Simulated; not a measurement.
Species: Pa XI. Configuration: [Xe] 4f14 5d9.5 6s2 6p1 5f0.5 (fractional occupations, a model configuration). Calculated with a radial shooting solver on a logarithmic mesh with Libxc functionals: scalar-relativistic Kohn-Sham, PBE, spin-polarised, spherical densities, finite nucleus; open shells are filled with parallel spins first (spin-orbit coupling, left out, can overturn this in heavy ions); Fermi nuclear charge, rms radius 5.6995 fm.

Radial electron density D(r) = 4 pi r^2 rho(r):

```
   r/bohr * D(r) (the largest magnitude, 178, reaches the edge; | marks zero)
0.0009808 |     *
 0.001133 |       *
 0.001308 |        *
 0.001511 |          *
 0.001745 |            *
 0.002015 |              *
 0.002327 |                 *
 0.002688 |                    *
 0.003104 |                       *
 0.003585 |                          *
  0.00414 |                             *
 0.004781 |                                *
 0.005521 |                                   *
 0.006377 |                                     *
 0.007364 |                                       *
 0.008505 |                                       *
 0.009822 |                                       *
  0.01134 |                                      *
   0.0131 |                                     *
  0.01513 |                                   *
  0.01747 |                                   *
  0.02018 |                                   *
   0.0233 |                                      *
  0.02691 |                                          *
  0.03108 |                                               *
   0.0359 |                                                    *
  0.04146 |                                                      *
  0.04788 |                                                     *
  0.05529 |                                                  *
  0.06386 |                                             *
  0.07375 |                                           *
  0.08517 |                                            *
  0.09836 |                                                *
   0.1136 |                                                   *
   0.1312 |                                                   *
   0.1515 |                                             *
    0.175 |                                    *
   0.2021 |                               *
   0.2334 |                                *
   0.2695 |                                    *
   0.3113 |                                    *
   0.3595 |                                *
   0.4151 |                       *
   0.4794 |                *
   0.5537 |            *
   0.6395 |           *
   0.7385 |          *
   0.8529 |        *
    0.985 |     *
    1.138 |   *
    1.314 |  *
    1.517 | *
    1.752 |*
    2.024 *
    2.337 *
    2.699 *
    3.117 *
      3.6 *
    4.157 *
```

D(r) has 4 maxima, at r = 0.00878, 0.0431, 0.120, 0.297 bohr, and minima at 0.0176, 0.0761, 0.212 bohr, inside which lie 1.85, 10.88, 30.05 electrons.

Run time: the run behind this took 0.26 s on one thread (processor not recorded).
